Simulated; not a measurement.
Results of a calculation; reference values are marked as such.
Numerical settings for the nobelium ion No+, [Rn] 5f14 7s1. Level of theory: scalar-relativistic Kohn-Sham, PBE, spin-polarised, spherical densities, point nucleus; open shells are filled with parallel spins first (spin-orbit coupling, left out, can overturn this in heavy ions) (a radial shooting solver on a logarithmic mesh with Libxc functionals). The defaults (mesh step 0.008 in ln r, mesh end at 40 bohr or more with all orbitals vanishing there, Anderson mixing 0.5 over 9 steps, residual threshold near 1e-9 with the energy settled to 1e-9 hartree or 1e-11 of itself, here a cap of 86 iterations) give E = -36592.247 hartree and 7s at -10.130 eV in 16 iterations. Run on one thread of a shared host, so times are rough (Arm Neoverse V1): 0.43 s of CPU time, 0.43 s wall, 16 iterations on 2686 mesh points. Changes against that run (0 stands for a change within the tolerance of the run):

| setting | iterations | converged | E (mhartree) | e(7s) (meV) | CPU (s) |
|---|---|---|---|---|---|
| mesh step in ln r 0.03 | 16 | yes | +0.035 | 0 | 0.14 |
| mesh step in ln r 0.012 | 16 | yes | 0 | 0 | 0.3 |
| mesh step in ln r 0.05 | 16 | yes | +0.504 | +0.0315 | 0.09 |
| mesh end (bohr) 1 | 14 | level above zero | +4.05e+05 | +1.77e+06 | 0.3 |
| mesh end (bohr) 8 | 16 | yes | +1.86 | +97.1 | 0.41 |
| residual threshold 0.01 | 11 | yes | 0 | -0.123 | 0.34 |
| residual threshold 1e-16 | 86 | no | 0 | 0 | 0.96 |
| mixing 0.05 | 28 | yes | 0 | 0 | 0.75 |
| linear mixing, mixing 0.8 | 86 | no | +1.16e+05 | +1.51e+03 | 4 |
| linear mixing, mixing 0.2 | 86 | no | 0 | 0 | 1.7 |
| mixing history 2 | 26 | yes | 0 | 0 | 0.62 |
| iteration cap 5 | 5 | no | +14.4 | +110 | 0.18 |

Settled on a wrong energy, with an occupied level pushed above zero by the early mesh end: mesh end (bohr) 1 (+405 hartree). Apart from these: settings that end as converged yet miss the energy by more than 1 mhartree: mesh end (bohr) 8 (+0.00186 hartree). A mesh that ends early acts as a hard wall.
